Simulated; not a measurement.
Reaction (hydrogenolysis of a B–C bond): `[SiH3]B([SiH3])C=S` + H₂ → `[SiH3]B[SiH3]` + `C=S`

Gas-phase electronic energies from the program, PBE0-D4/def2-TZVP geometries. CBS: MP2 limit from def2 TZ/QZ plus the TZ coupled-cluster correction, frozen cores. This one scheme is used for every species. Functionals use def2-TZVPP. B3LYP here is the variant with VWN-RPA as its local correlation; programs differ in this. Each species was taken in one conformer, which may not be the lowest. Close contacts that the SMILES don't draw, and that count in the energies: S···B 2.16 Å in `[SiH3]B([SiH3])C=S`.

```
             level  ΔE (kJ/mol)  difference from CCSD(T)/CBS
            PBE-D4         76.7                         34.0
           PBE0-D4         60.1                         17.4
          B3LYP-D4         47.8                          5.1
           ωB97X-V         33.1                         -9.6
               PBE         64.5                         21.8
            r2SCAN         65.3                         22.6
             B3LYP         28.0                        -14.7
     HF/def2-TZVPP        -30.8                        -73.5
    MP2/def2-TZVPP         59.3                         16.6
SCS-MP2/def2-TZVPP         36.4                         -6.3
   CCSD/def2-TZVPP         20.7                        -22.0
CCSD(T)/def2-TZVPP         38.3                         -4.4
     HF/def2-QZVPP        -31.1                        -73.8
SCS-MP2/def2-QZVPP         38.4                         -4.3
      HF/CBS(def2)        -31.1                        -73.8
    CCSD/CBS(def2)         25.0                        -17.7
       CCSD(T)/CBS         42.7                            0
```

Largest T1 diagnostic among the species: 0.021, so the coupled-cluster value is less sure than usual.

In def2-TZVPP, CCSD(T) changes the Hartree–Fock value by +69.1 kJ/mol (the triples alone add +17.7 kJ/mol) and MP2 changes it by +90.1 kJ/mol. From PBE to PBE0 (25 % exact exchange), in def2-TZVPP and without D4, ΔE moves by −15.3 kJ/mol.

CCSD(T)/CBS has its own doubt, a few kJ/mol and more with outer-core shells, so smaller differences from it don't rank the levels.

Wall times of runs on species here (2 to 12 atoms): PBE-D4/def2-TZVPP single point (4 runs), 0.1 to 3.8 s each on 2 to 4 threads; B3LYP-D4/def2-TZVPP single point (4 runs), 0.1 to 7.5 s each on 2 to 4 threads; wB97X-V/def2-TZVPP single point (4 runs), 0.15 to 12 s each on 2 to 4 threads; PBE0-D4/def2-TZVP vibrational analysis (3 runs), 0.15 s to 1.9 min each on 2 threads; PBE0-D4/def2-TZVP relaxation (4 runs), 0.15 to 68 s each on 2 to 4 threads; MP2/def2-QZVPP single point (2 runs), 25 to 35 s each on 2 to 4 threads. They ran on Arm Neoverse V1 or Intel Xeon Platinum 8375C (where recorded). Some hosts were shared, and the program was a development build.
